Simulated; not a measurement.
The same molecule with X = C, Si, Ge, Sn. PBE0-D4/def2-TZVP geometries, multiplicity 1. Each molecule was computed in one conformer, which needn't be the lowest.

Elements past krypton have def2 core potentials. Scalar relativity is left out up to krypton.

```tsv
X	molecule	mean X–Cl bond length / Å	mean X–F bond length / Å	mean X–O bond length / Å	HOMO–LUMO gap (ωB97M-V/def2-TZVPP) / eV	HOMO–LUMO gap (B3LYP/def2-TZVPP) / eV	size of the dipole moment (B3LYP/def2-TZVPP) / D
C	`OC(O)(F)Cl`	1.788	1.344	1.362	13.45	8.80	2.50
Ge	`[OH][Ge]([OH])([F])[Cl]`	2.108	1.721	1.742	13.01	8.08	1.91
Sn	`[OH][Sn]([OH])([F])[Cl]`	2.280	1.904	1.930	11.72	6.66	1.90
```

Give the row for X = Si, `O[Si](O)(F)Cl`. (Best estimate.)

The program gave:
```json
{"X": "Si", "molecule": "`O[Si](O)(F)Cl`", "mean X–Cl bond length / Å": "2.024", "mean X–F bond length / Å": "1.584", "mean X–O bond length / Å": "1.616", "HOMO–LUMO gap (ωB97M-V/def2-TZVPP) / eV": "13.59", "HOMO–LUMO gap (B3LYP/def2-TZVPP) / eV": "9.05", "size of the dipole moment (B3LYP/def2-TZVPP) / D": "2.15"}
```

From C to Sn the mean X–Cl bond length rises at each step, by 0.492 Å in all; the mean X–F bond length rises at each step, by 0.560 Å in all; the mean X–O bond length rises at each step, by 0.568 Å in all; the HOMO–LUMO gap (ωB97M-V/def2-TZVPP) isn't monotonic: highest at Si, lowest at Sn; the HOMO–LUMO gap (B3LYP/def2-TZVPP) isn't monotonic: highest at Si, lowest at Sn. Bonds lengthen as the atom grows down the group. Dipoles are sizes alone, and their direction can turn along the series.

B3LYP here is the variant with VWN-RPA as its local correlation; programs differ in this.

Positive LUMOs are unbound, so they and the gaps depend on the basis.

Wall-clock times of runs on species here (7 atoms): PBE0-D4/def2-TZVPP single point (4 runs), 2.4 to 3.7 s each on 2 to 4 threads; B97M-V/def2-TZVPP single point (2 runs), 6.5 to 9 s each on 2 to 4 threads; PBE0-D4/def2-TZVP relaxation (4 runs), 30 to 36 s each on 2 to 4 threads, plus one NVIDIA H100 GPU for 2 of the runs; PBE0-D4/def2-TZVP vibrational analysis (2 runs), 88 s to 1.9 min each on 2 to 4 threads. They ran on various AMD EPYC and Arm Neoverse processors. The hosts and some GPUs were shared, so the times are rough. The program was a development build.
